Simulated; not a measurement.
The numbers below are computed, except where a source is named.
The mean radii <r> (bohr) of the occupied orbitals of an atom or ion are listed with their occupations. Code: a radial shooting solver on a logarithmic mesh with Libxc functionals. Model: scalar-relativistic Kohn-Sham, r2SCAN, spin-polarised, spherical densities, finite nucleus; meta-GGA in the generalised Kohn-Sham scheme; Fermi nuclear charge, rms radius of each element as measured or else 0.836 A^(1/3) + 0.57 fm.

| orbital | occ. | <r> |
|---|---|---|
| 1s down | 1 | 0.01051 |
| 1s up | 1 | 0.01051 |
| 2s up | 1 | 0.04407 |
| 2s down | 1 | 0.04407 |
| 2p up | 3 | 0.04358 |
| 2p down | 3 | 0.04358 |
| 3s up | 1 | 0.1146 |
| 3s down | 1 | 0.1146 |
| 3p up | 3 | 0.1231 |
| 3p down | 3 | 0.1231 |
| 3d up | 5 | 0.1133 |
| 3d down | 5 | 0.1133 |
| 4s up | 1 | 0.2448 |
| 4s down | 1 | 0.2448 |
| 4p up | 3 | 0.2716 |
| 4p down | 3 | 0.2716 |
| 4d up | 5 | 0.2806 |
| 4d down | 5 | 0.2806 |
| 4f up | 7 | 0.2679 |
| 4f down | 7 | 0.2679 |
| 5s up | 1 | 0.4891 |
| 5s down | 1 | 0.4892 |
| 5p up | 3 | 0.5608 |
| 5p down | 3 | 0.5610 |
| 5d up | 5 | 0.6369 |
| 5d down | 5 | 0.6369 |
| 6s up | 1 | 1.027 |
| 6s down | 1 | 1.019 |
| 6p up | 3 | 1.270 |
| 6p down | 3 | 1.254 |
| 5f up | 7 | 0.7980 |
| 5f down | 7 | 0.7924 |
| 6d up | 3 | 1.684 |

Name the element and its charge. Open shells, if any, are filled with parallel spins first.

Answer. Z = 108, hassium, charge +5: Hs5+ in [Rn] 5f14 6d3. The 1s radius gives Z: for a bare nucleus <r> = (2 gamma + 1)/(2Z) with gamma = sqrt(1 - (Z/c)^2), 0.01033 bohr for Z = 108, and screening makes it slightly larger (0.01051 here). The occupations add up to 103, and the charge is Z minus that.

The calculation behind this took 0.34 s of wall time on one thread (processor not recorded).
